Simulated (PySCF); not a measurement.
# Excitation energy of Ra by level of theory

Ra [Rn] 7s2 (1S) → Ra [Rn] 7s1 7p1 (3P), as a difference of total energies. Computed with PySCF 2.14 in aug-cc-pwCVTZ-X2C (12s11p9d5f, 125 functions), with the spin-free X2C one-electron Hamiltonian (Gaussian nucleus). The calculations carry no spin-orbit coupling.

```tsv
method	excitation energy (eV)
UHF	1.093
TPSS	1.748
B3LYP	1.968
```

For comparison: 1.908 eV (measured; NIST levels, between the centres of gravity of the two terms).
